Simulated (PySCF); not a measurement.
Computed with PBE0-D3(BJ)/def2-SVP geometry optimisation, gas phase in PySCF 2.14.0. One conformer each; commonest isotopes, rigid rotors. Atoms past krypton carry def2 core potentials.

Species:
1. `N(C(C)C)[SiH3]` (SiH3(NHiPr))
2. `[CH:1]#[C:2][Si@H:3]1[NH:4][CH2:5][CH2:6][N:7]1[CH3:8]` with C2–Si3–N4–C5 101°, Si3–N4–C5–C6 32°, N4–C5–C6–N7 -37°, C5–C6–N7–C8 -173°
3. In(NEt3)H3, `[H][In]([H])([H])<-[N](CC)(CC)CC`

Rotational constants (MHz) and dipole components (D):

```json
{"set": "P", "A": "2444", "B": "1440", "C": "1058", "μa": "0.20", "μb": "0.33", "μc": "0.85"}
{"set": "Q", "A": "1445", "B": "773.9", "C": "688.7", "μa": "4.57", "μb": "0.63", "μc": "0.31"}
{"set": "R", "A": "6151", "B": "2400", "C": "2072", "μa": "1.17", "μb": "0.53", "μc": "0.38"}
```

Question: Match each set to its species.

Answer: P = 2, Q = 3, R = 1.

- 1 (set R): mass 89.1 u, 5 heavy atoms, longest extent 5.8 Å, C1, asymmetric top, Ia, Ib, Ic = 82.2, 210.6, 243.9 u·Å².
- 2 (set P): mass 126.1 u, 8 heavy atoms, longest extent 7.0 Å, C1, asymmetric top, Ia, Ib, Ic = 206.8, 351.0, 477.7 u·Å².
- 3 (set Q): mass 219.0 u, 8 heavy atoms, longest extent 6.5 Å, C1, asymmetric top, Ia, Ib, Ic = 349.7, 653.1, 733.8 u·Å².

Each constant is 505379 MHz·u·Å² over a principal moment. Point groups hold within 0.08 Å; constants that symmetry makes equal can differ a little in the computed geometry, and forbidden dipole components can keep a residue. No structure here is proved a minimum.

Cost: 3 timed runs behind this (PBE0-D3(BJ)/def2-SVP geometry optimisation; inputs of 16 to 26 atoms) took 54 s to 5.6 min of wall time each, on one thread of Arm Neoverse V1 (where recorded). Some hosts were shared, so the times are rough.
